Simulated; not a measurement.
The nuclear charge of the bismuth ion Bi+ is varied continuously with 82 electrons held in [Hg] 6p2. All-electron calculation, scalar-relativistic Kohn-Sham, PBE, spin-polarised, spherical densities, finite nucleus; open shells are filled with parallel spins first (spin-orbit coupling, left out, can overturn this in heavy ions); Fermi nuclear charge, rms radius 5.5211 fm. Program: a radial shooting solver on a logarithmic mesh with Libxc functionals. By the Hellmann-Feynman theorem dE/dZ = E(electron-nucleus)/Z, the electronic potential at the nucleus (averaged over a nucleus of fixed radius). The scalar-relativistic energy here is not variational (the density holds large components alone), so the two differ by a part that grows with Z.

| Z | E (hartree) | E(electron-nucleus)/Z (hartree) | HOMO | e(HOMO) (eV) | <r> HOMO (bohr) |
|---|---|---|---|---|---|
| 82 | -20876.0480 | -635.458 | 6p | -3.939 | 3.329 |
| 82.25 | -21036.8583 | -638.522 | 6p | -5.770 | 3.152 |
| 82.5 | -21198.4538 | -641.590 | 6p | -7.739 | 3.008 |
| 82.75 | -21360.8357 | -644.662 | 6p | -9.832 | 2.887 |
| 83 | -21524.0055 | -647.739 | 6p | -12.038 | 2.782 |
| 83.25 | -21687.9646 | -650.822 | 6p | -14.349 | 2.691 |
| 83.5 | -21852.7146 | -653.910 | 6p | -16.760 | 2.610 |
| 83.75 | -22018.2572 | -657.004 | 6p | -19.266 | 2.536 |
| 84 | -22184.5942 | -660.105 | 6p | -21.862 | 2.470 |

The central difference of E at Z = 83 is -654.258 hartree, to compare with the third column; the second derivative is -12.6 hartree.

Cost: 9 timed runs behind this took 0.32 to 0.33 s of wall time each (median 0.32 s), on one thread (processor not recorded).
